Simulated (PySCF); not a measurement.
Electron correlation in Ra (radium, neutral)

[Rn] 6d2, high-spin 3F determinant (an excited configuration). All numbers are calculated (PySCF 2.14, the spin-free X2C one-electron Hamiltonian (Gaussian nucleus), in aug-cc-pwCVTZ-X2C (12s11p9d5f, 125 functions)). Frozen: [Rn]; 2 electrons correlated.

With two correlated electrons CCSD is exact within the correlated space (frozen core and kept virtual orbitals).

```csv
level,correlation energy (mhartree)
CCSD,-7.10
```

Diagnostics: T1 = 0.0065, D1 = 0.0092, largest double amplitude 0.054.

Task: Is a single reference adequate?

Result: Yes, within this model without spin-orbit coupling: T1 lies below 0.03 and no double amplitude reaches 0.07.
